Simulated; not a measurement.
Program: an electronic-structure code. Geometries: PBE0-D4/def2-TZVP. ΔE: electronic, gas phase. CBS: MP2 limit from def2 TZ/QZ plus the TZ coupled-cluster correction, frozen cores. This one scheme is used for every species. Double bonds are as drawn, so ΔE can hold a change between cis and trans. Functionals use def2-TZVPP. For Ge outer-core shells are correlated without core-valence functions, which leaves a few kJ/mol of doubt a bond. Scalar relativity is left out up to krypton. One conformer a species, not always the lowest.

`O[SiH2][GeH2][OH]` + `C=C/C=C\O` → `O/C=C/[SiH2]O` + `C=[CH][GeH2][OH]`  (formal exchange of groups at the Si–Ge bond)

`O[SiH2][GeH2][OH]`:

Z-matrix (Å, degrees):
```
Si
Ge 1 2.391
O 1 1.653 2 111.1
H 1 1.490 2 108.2 3 -123.0
H 1 1.482 2 110.4 3 117.0
O 2 1.793 1 104.5 3 167.8
H 2 1.546 1 114.4 3 -73.1
H 2 1.550 1 112.7 3 49.6
H 3 0.958 1 117.7 2 -66.3
H 6 0.959 2 112.6 1 174.0
```

`C=C/C=C\O`:

Cartesian coordinates in Å:
```
C -1.152 -0.705 1.498
C -0.577 0.014 0.532
C 0.547 -0.422 -0.262
C 1.139 0.282 -1.235
O 0.819 1.517 -1.667
H -0.794 -1.697 1.750
H -1.994 -0.324 2.062
H -0.991 1.003 0.336
H 0.953 -1.406 -0.060
H 1.981 -0.115 -1.789
H 0.070 1.854 -1.165
```

`O/C=C/[SiH2]O`:

Cartesian coordinates in Å:
```
O 2.571 -0.353 -0.461
C 1.231 -0.232 -0.470
C 0.419 -0.153 0.586
Si -1.407 0.018 0.395
O -1.805 0.408 -1.161
H 2.881 -0.387 0.451
H 0.859 -0.203 -1.490
H 0.857 -0.189 1.584
H -1.896 1.051 1.353
H -2.125 -1.252 0.667
H -1.585 1.293 -1.454
```

`C=[CH][GeH2][OH]`:

Cartesian coordinates in Å:
```
C 0.170 -0.148 1.645
C 0.728 -0.548 0.509
Ge 0.145 0.137 -1.208
O -1.324 1.119 -0.953
H 0.490 -0.533 2.610
H -0.629 0.587 1.656
H 1.530 -1.282 0.537
H -0.164 -1.022 -2.181
H 1.152 1.113 -1.832
H -2.098 0.577 -0.783
```

| level | ΔE (kcal/mol) |
| --- | --- |
| PBE-D4 | 1.3 |
| ωB97X-V | -3.9 |
| r2SCAN | -1.1 |
| HF/def2-TZVPP | -5.7 |
| MP2/def2-TZVPP | -5.7 |
| CCSD/def2-TZVPP | -5.2 |
| HF/def2-QZVPP | -5.5 |
| MP2/def2-QZVPP | -5.2 |

Task: What does CCSD(T)/CBS give? (An estimate is asked.)

Result: Computed: -4.1 kcal/mol. The listed levels differ from it by 5.4, 0.2, 3.0, -1.6, -1.6, -1.1, -1.4, -1.1 kcal/mol.

Largest T1 diagnostic among the species: 0.013.

From PBE to PBE0 (25 % exact exchange), in def2-TZVPP and without D4, ΔE moves by −1.8 kcal/mol.

CCSD(T)/CBS has its own doubt, a few kJ/mol and more with outer-core shells, so smaller differences from it don't rank the levels.

Wall times of runs on species here (10 to 11 atoms): PBE-D4/def2-TZVPP single point (4 runs), 1.9 to 2.8 s each on 2 to 4 threads; PBE0-D4/def2-TZVPP single point (4 runs), 2.3 to 3.3 s each on 2 to 4 threads; MP2/def2-QZVPP single point (3 runs), 17 to 21 s each on 4 threads; PBE0-D4/def2-TZVP relaxation (4 runs), 21 to 42 s each on 2 to 4 threads, plus one NVIDIA H100 GPU for one of the runs; PBE0-D4/def2-TZVP vibrational analysis, 96 s on 4 threads; CCSD(T)/def2-TZVPP single point (4 runs), 16 s to 2.5 min each on 2 to 4 threads, plus one NVIDIA H100 GPU for one of the runs. They ran on various AMD EPYC and Arm Neoverse processors. The hosts and some GPUs were shared with other jobs. The program was a development build.
